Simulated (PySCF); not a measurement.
A GIAO shielding run with PySCF 2.14 (density fitting, non-relativistic, gas phase) on SMILES O=C([O-])[C@H]1CCC[O+]1[AlH3-], [C5H10AlO3]-:

```
$ OMP_NUM_THREADS=1 python probes_run.py task.json out

{"job": {"kind": "nmr", "xc": "PBE0", "basis": "pcSseg-1"}, "charge": -1, "multiplicity": 1}
O     -1.537236     1.495001    -1.456870
C     -1.766772     1.327315    -0.247114
O     -2.772282     1.558328     0.441499
C     -0.651196     0.604555     0.571987
C     -0.995054    -0.863856     0.744113
C     -0.667097    -1.418192    -0.646646
C      0.482149    -0.529551    -1.142191
O      0.611919     0.517303    -0.161940
Al     2.306468     0.818096     0.689452
H     -0.437736     1.144637     1.504289
H     -0.359483    -1.330704     1.514853
H     -2.050741    -0.974486     1.024060
H     -1.532732    -1.296129    -1.311660
H     -0.386010    -2.482079    -0.624243
H      0.245273    -0.051003    -2.099170
H      1.450816    -1.050630    -1.190195
H      3.325892     0.806816    -0.564798
H      2.467522    -0.480088     1.653101
H      2.129727     2.216212     1.467814
```

Hardware: 1 thread of an Arm Neoverse N1, shared host. The job also computes population analyses, field gradients, ring-centre shieldings.

**Question.** How large is the calculation?

**Answer.** 78 electrons, 210 basis functions and 1111 auxiliary functions.

**Question.** How long does it take, and how much memory does it need?

**Answer.** 84 s of wall time, with 15 SCF cycles and 5 response iterations; peak memory 0.98 GiB. Times on a shared host scatter by some tens of per cent.

**Question.** And these other runs on the same molecule and hardware: GIAO shielding at WP04/pcSseg-1?

**Answer.** WP04/pcSseg-1: 210 functions, 75 s.
